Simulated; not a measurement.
Z-matrix (Å, degrees):
```
C
As 1 1.969
H 1 1.090 2 111.8
H 1 1.091 2 109.1 3 121.3
H 1 1.091 2 108.4 3 -120.8
C 2 1.976 1 98.2 3 47.7
H 2 1.527 1 95.3 3 -48.4
Si 6 1.870 2 112.7 1 -156.5
H 6 1.094 2 106.9 1 83.4
H 6 1.093 2 110.0 1 -33.6
H 8 1.488 6 110.4 2 -53.2
H 8 1.488 6 110.0 2 66.5
H 8 1.489 6 110.9 2 -173.5
```

Charge 0, multiplicity 1.

**Question.** List the PBE0/def2-TZVPP orbital energies in eV (the Gaussian-basis code of the program). (Best estimate.)

**Answer.** Computed: Occupied: -11598.02, -1802.33, -1468.55, -1312.00, -1311.99, -1311.95, -278.28, -278.25, -191.90, -144.68, -138.60, -138.59, -138.45, -99.34, -99.34, -99.33, -45.06, -45.05, -44.93, -44.93, -44.87, -20.66, -19.37, -15.78, -14.53, -12.26, -11.69, -11.50, -10.54, -9.64, -9.42, -9.15, -8.56, -6.94. Lowest empty: 0.27, 0.50, 1.22, 1.53, 1.64, 1.88, 2.22, 2.39.
